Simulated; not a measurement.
Species: Rf4+. Configuration: 1s1 2s2 2p6 3s2 3p6 3d10 4s2 4p6 4d10 4f14 5s2 5p6 5d10 5f14 6s2 6p6 7s1 (not the ground configuration). Method: scalar-relativistic Kohn-Sham, PBE, spin-unpolarised, spherical densities, point nucleus; computed with a radial shooting solver on a logarithmic mesh with Libxc functionals.

Normalised radial functions P(r) = r R(r), r in bohr:

```
   r/bohr * 5s, o 5d, + 7s (the largest magnitude, 1.71, reaches the edge; | marks zero, & curves that meet)
0.0008971                             o+  *
 0.001044                             o+  *
 0.001216                             o+  *
 0.001415                             o+  *
 0.001661                             o+   *
 0.001934                             o+   *
 0.002251                             o+   *
 0.002621                             o+    *
 0.003051                             o+    *
  0.00358                             o+    *
 0.004168                             o+    *
 0.004852                             o+   *
 0.005649                             o+   *
 0.006629                             o+   *
 0.007717                             o+  *
 0.008984                             o+ *
  0.01046                             &*
  0.01218                             &o
  0.01429                           * +o
  0.01663                         *  +|o
  0.01936                       *    +| o
  0.02254                      *     +| o
  0.02624                     *     + |  o
   0.0308                     *     + |   o
  0.03585                      *     +|    o
  0.04174                        *   +|     o
  0.04859                            *+      o
  0.05657                             |+ *     o
  0.06638                             |+     * o
  0.07728                             | +      o *
  0.08997                             | +     o   *
   0.1047                             | +   o  *
   0.1219                             |+o *
   0.1431                         *o +|
   0.1666                  *  o     + |
   0.1939             *   o        +  |
   0.2258              * o         +  |
   0.2628                  o *       +|
   0.3084                       o     |+*
    0.359                             | o+          *
    0.418                             |   +      o           *
   0.4866                             |  +              o        *
   0.5665                             |+                    o  *
   0.6648                          +  |                  *  o
   0.7739                       +     |           *      o
   0.9009                      +      |      *       o
    1.049                        +    |  *      o
    1.231                           + |*    o
    1.433                             *  &
    1.668                             *o      +
    1.942                             &          +
    2.261                             &           +
    2.653                             &          +
    3.088                             &        +
    3.595                             &     +
    4.186                             &   +
    4.873                             & +
    5.718                             &+
    6.657                             &
     7.75                             &
```

5s: eigenvalue -589.73 eV, 4 radial nodes at r = 0.0119, 0.0510, 0.133, 0.299 bohr, <r> = 0.517 bohr, 90 % of the charge inside 0.727 bohr. 5d: eigenvalue -223.69 eV, 2 radial nodes at r = 0.131, 0.346 bohr, <r> = 0.674 bohr, 90 % of the charge inside 0.976 bohr. 7s: eigenvalue -38.782 eV, 6 radial nodes at r = 0.0119, 0.0507, 0.131, 0.284, 0.585, 1.30 bohr, <r> = 2.50 bohr, 90 % of the charge inside 3.51 bohr.

Cost: the run behind this needed 0.2 s of wall time on one thread (processor not recorded).
